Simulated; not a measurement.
Results of a calculation; reference values are marked as such.
Ionisation of the californium ion Cf+, [Rn] 5f10 7s1, to [Rn] 5f10 as the strength of local exchange is varied. Code: a radial shooting solver on a logarithmic mesh with Libxc functionals. Model: Dirac Kohn-Sham, Slater X-alpha exchange (alpha = 2/3 is LDA exchange), no correlation, spin-unpolarised, spherical densities, point nucleus; open shells fill j = l - 1/2 first.

alpha  E(Cf+) (hartree)  exchange (hartree)  IE (eV)  -e of the level emptied (eV)  <r> of it (bohr)
0.667       -33082.5146           -512.9599   11.662                 8.729 (7s1/2)             3.613
0.826       -33205.0339           -637.7267   12.544                 9.613 (7s1/2)             3.491
0.829       -33207.3502           -640.0899   12.561                 9.630 (7s1/2)             3.489
0.832       -33209.6666           -642.4535   12.579                 9.648 (7s1/2)             3.486
0.87        -33239.0231           -672.4207   12.796                 9.867 (7s1/2)             3.458
0.971       -33317.1820           -752.3331   13.386                10.465 (7s1/2)             3.386

NIST Atomic Spectra Database: 12.0 +/- 0.4 eV (semi-empirical). The Delta-SCF value meets it near alpha = 0.73. Spin polarisation and multiplet splitting are left out, so open shells lie too high by an amount that depends on their filling.

Beside tabulated values, note that spin-unpolarised runs miss the spin-polarisation part of the exchange energy of open shells.

Run times: 12 timed runs behind this took 0.4 to 0.5 s of wall time each (median 0.45 s), on one thread (processor not recorded).
